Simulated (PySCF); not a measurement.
Cl3GaH2S, neutral, multiplicity 1. Atoms are numbered in the order given.

```xyz
7

Ga     0.2366     0.1643    -0.0135
Cl     1.4741    -0.9226    -1.3827
Cl     0.6320    -0.1017     2.0837
Cl    -0.5833     2.0492    -0.6175
S     -1.8396    -1.2270    -0.1554
H     -1.3475    -2.2416     0.5854
H     -2.4408    -0.6427     0.9016
```
Charge 0, spin multiplicity 1.

Geometry optimised at ωB97X-D3(BJ)/def2-SVP. The geometry has at least one imaginary mode, so it is a saddle point at that level. The structure was generated by enumeration; whether it is a known compound was not checked.

Computed with PBE/def2-TZVP in PySCF.

The total energy is -3704.05708 hartree and the highest occupied level is -7.38 eV. The lowest empty level is -2.07 eV, the orbital gap is 5.31 eV and the dipole moment is 4.55 D. The quadrupole, principal values (traceless, Buckingham form, about the centre of nuclear charge) comes out as -7.95, -4.63, 12.58 D·Å, the mean static polarisability is 85.0 bohr³ (12.59 Å³) and the polarisability, principal values comes out as 81.8, 86.3, 86.8 bohr³.
